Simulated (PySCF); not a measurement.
C₃H₇FOSi, SMILES O=CC[SiH2]CF. Atoms are numbered in the order given.

```xyz
13

O      2.5563     1.2965    -0.1185
C      1.8074     0.7027     0.6105
C      1.3369    -0.6986     0.3946
Si    -0.3258    -0.7652    -0.5319
C     -1.6314     0.2467     0.4098
F     -2.8442     0.1431    -0.2391
H      1.3796     1.2061     1.5200
H      1.2011    -1.2169     1.3582
H      2.0706    -1.2435    -0.2207
H     -0.7722    -2.1863    -0.6138
H     -0.1600    -0.2063    -1.9033
H     -1.3440     1.3124     0.4691
H     -1.7436    -0.1168     1.4477
```

Geometry optimised at PBE0-D3(BJ)/def2-SVP. This is a generated structure with no PubChem entry under its InChIKey; it may be hypothetical. The values are those of a single conformer.

These are PBE/def2-TZVP run with PySCF values and carry that method's errors.

ESP charges are fitted to the potential on shells at 1.4 to 2.0 van der Waals radii. Atomic charges (e):

| atom | ESP fit | Mulliken | Löwdin | meta-Löwdin |
|---|---|---|---|---|
| O1 | -0.44 | -0.22 | 0.14 | -0.37 |
| C2 | 0.51 | 0.04 | -0.36 | 0.26 |
| C3 | -0.55 | -0.23 | -0.37 | -0.48 |
| Si4 | … | 0.17 | 0.31 | 0.60 |
| C5 | -0.06 | -0.09 | -0.48 | -0.15 |
| F6 | … | -0.20 | 0.10 | -0.29 |
| H7 | … | 0.05 | 0.11 | 0.06 |
| H8 | … | 0.12 | 0.16 | 0.14 |
| H9 | … | 0.13 | 0.16 | 0.15 |
| H10 | -0.08 | -0.01 | -0.02 | -0.08 |
| H11 | -0.06 | 0.00 | -0.01 | -0.07 |
| H12 | … | 0.12 | 0.12 | 0.12 |
| H13 | … | 0.11 | 0.12 | 0.12 |

### Question
What belongs in the gaps? (An estimate is asked for; the answer gives what the named calculation found.)

### Answer

- Si4, ESP fit: 0.38
- F6, ESP fit: -0.20
- H7, ESP fit: -0.03
- H8, ESP fit: 0.16
- H9, ESP fit: 0.19
- H12, ESP fit: 0.09
- H13, ESP fit: 0.09

Computed Mayer and Wiberg (Löwdin basis) orders of the bonds:
```tsv
bond	Mayer	Wiberg
O1–C2	2.16	2.77
C2–C3	0.97	1.34
C3–Si4	0.91	1.08
Si4–C5	0.99	1.15
C5–F6	1.00	1.69
C2–H7	0.94	0.86
C3–H8	0.91	0.82
C3–H9	0.91	0.82
Si4–H10	0.94	0.91
Si4–H11	0.95	0.91
C5–H12	0.93	0.89
C5–H13	0.93	0.89
```
